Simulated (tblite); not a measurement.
All values are computed: GFN2-xTB (tblite) harmonic vibrations without scaling, gas phase. The method is semi-empirical: single wavenumbers can be off by several per cent or more. Modes of hydrogen on phosphorus and silicon can be 10 to 20 % off. One conformer each. Thermal functions are those of the rigid rotor and harmonic oscillator, without mixing of conformers.

Question: Order these by their heat capacity Cp at 200 K, highest first (J/(mol K)).
A. `C#C[C@@H]1CS[Si@H](OC)S1`
B. `CC1=C[P@H+](CC#N)CC1`
C. `CC(=S)[C@H]1CC(=O)O1`
D. `C1C(CO[C@H]1F)=O`
E. `CC1=CC=CS1(=O)=O`
F. `C(=S)([C@](C)([SiH3])C(F)F)CF`

Answer: F (150.6), A (137.3), B (121.7), E (97.7), C (95.6), D (71.6).

```json
{"SMILES": "C[C@]([SiH3])(C(=S)CF)C(F)F", "atoms": "19", "mass (u)": "186.01", "symmetry number": "1", "modes under 300 cm⁻¹": "11", "ZPE (kJ/mol)": "334.1", "S translation (J/(mol K))": "165.7", "S rotation": "123.0", "S vibration": "111.1", "S": "399.8", "Cp": "150.6"}
{"SMILES": "C#C[C@@H]1CS[Si@H](OC)S1", "atoms": "17", "mass (u)": "175.98", "symmetry number": "1", "modes under 300 cm⁻¹": "10", "ZPE (kJ/mol)": "307.7", "S translation (J/(mol K))": "165.0", "S rotation": "121.7", "S vibration": "106.8", "S": "393.5", "Cp": "137.3"}
{"SMILES": "CC1=C[P@H+](CC#N)CC1", "atoms": "20", "mass (u)": "140.06", "symmetry number": "1", "modes under 300 cm⁻¹": "7", "ZPE (kJ/mol)": "416.7", "S translation (J/(mol K))": "162.2", "S rotation": "117.9", "S vibration": "84.5", "S": "364.6", "Cp": "121.7"}
{"SMILES": "CC1=CC=CS1(=O)=O", "atoms": "14", "mass (u)": "130.01", "symmetry number": "1", "modes under 300 cm⁻¹": "5", "ZPE (kJ/mol)": "261.0", "S translation (J/(mol K))": "161.3", "S rotation": "112.8", "S vibration": "48.5", "S": "322.6", "Cp": "97.7"}
{"SMILES": "CC(=S)[C@H]1CC(=O)O1", "atoms": "14", "mass (u)": "130.01", "symmetry number": "1", "modes under 300 cm⁻¹": "5", "ZPE (kJ/mol)": "263.7", "S translation (J/(mol K))": "161.3", "S rotation": "115.4", "S vibration": "62.7", "S": "339.4", "Cp": "95.6"}
{"SMILES": "O=C1CO[C@@H](F)C1", "atoms": "12", "mass (u)": "104.03", "symmetry number": "1", "modes under 300 cm⁻¹": "2", "ZPE (kJ/mol)": "226.1", "S translation (J/(mol K))": "158.5", "S rotation": "108.4", "S vibration": "28.1", "S": "294.9", "Cp": "71.6"}
```

Entropies and Cp are for 200 K and 1 bar.

Time and hardware: 4 of the runs behind this (GFN2-xTB harmonic vibrations; inputs of 12 to 20 atoms) needed 0.19 to 0.98 s of wall time each, on one thread of Arm Neoverse V1 or Arm Neoverse V2. The hosts were shared with other jobs, which can slow a run.
